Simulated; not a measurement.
`[F][AlH][SiH2][SiH2][AlH2]` + PH₃ → `[F][AlH][PH2]` + `[AlH2][SiH2][SiH3]` at 600 K and 1 bar (cleavage of the Al–Si bond).

Isolated molecules relaxed with PBE0-D4/def2-TZVP; ΔE leaves out vibrations. CCSD(T)/CBS is the MP2 limit (def2-TZVPP, def2-QZVPP) plus CCSD(T) − MP2 in def2-TZVPP, frozen cores. This one scheme is used for every species. Each species was taken in one conformer, which may not be the lowest. Close contacts that the SMILES don't draw, and that count in the energies: Al···F 1.96 Å in `[F][AlH][SiH2][SiH2][AlH2]`.

```
                     species  CCSD(T)/CBS energy (Eh)  H − E (kJ/mol)  S (J/(mol·K))
`[F][AlH][SiH2][SiH2][AlH2]`              -1166.25870           237.5          534.2
                         PH₃               -342.72256            86.3          240.2
             `[F][AlH][PH2]`               -684.62569           113.3          368.3
        `[AlH2][SiH2][SiH3]`               -824.34741           209.0          458.1
```

H − E and S are ideal-gas, rigid-rotor, harmonic terms from PBE0-D4/def2-TZVP, for one conformer and one mirror image of each species. 1 Eh = 2625.50 kJ/mol, R = 8.31446 J/(mol·K).

Question: By hand: ΔE, ΔH, ΔS and ΔG.

Answer: ΔE = (-684.62569) + (-824.34741) − (-1166.25870) − (-342.72256) = 0.00816 Eh = 21.4 kJ/mol. Δ(H − E) = 113.3 + 209.0 − 237.5 − 86.3 = -1.5, so ΔH = 19.9 kJ/mol. ΔS = 368.3 + 458.1 − 534.2 − 240.2 = 52.0 J/(mol·K). ΔG = 19.9 − 600 × (52.0)/1000 = -11.3 kJ/mol.

Question: By hand: the equilibrium constant, and the temperature at which ΔG would vanish if ΔH and ΔS stayed fixed.

Answer: log₁₀ K = −ΔG/(RT ln 10) = 1.0. ΔG = 0 at ΔH/ΔS = 383 K.

TΔS isn't small against ΔH here. A doubt of 5 kJ/mol in ΔE shifts log₁₀ K by 0.4 here. Other conformers and mirror images would add mixing entropy, several J/(mol·K) or more a flexible species. Modes under 60 cm⁻¹, often nearly free rotors, make the harmonic entropy too high. These are equilibria of isolated gas molecules and say nothing of rates. Largest T1 diagnostic: 0.014 (customary marks: 0.02 for closed shells, 0.045 for open ones).

Wall-clock times of runs on species here (4 to 12 atoms): PBE0-D4/def2-TZVPP single point (4 runs), 0.65 to 4.9 s each on 2 to 4 threads; CCSD(T)/def2-QZVPP single point, 10 s on 2 threads; MP2/def2-QZVPP single point (3 runs), 6.5 to 32 s each on 2 to 4 threads; PBE0-D4/def2-TZVP relaxation (4 runs), 2.5 to 59 s each on 2 to 4 threads; CCSD(T)/def2-TZVPP single point (4 runs), 1 s to 3.1 min each on 2 to 4 threads; PBE0-D4/def2-TZVP vibrational analysis (4 runs), 8.5 s to 3.9 min each on 2 to 4 threads. They ran on various Arm Neoverse and Intel Xeon processors (where recorded). Some hosts were shared with other jobs. The program was a development build.
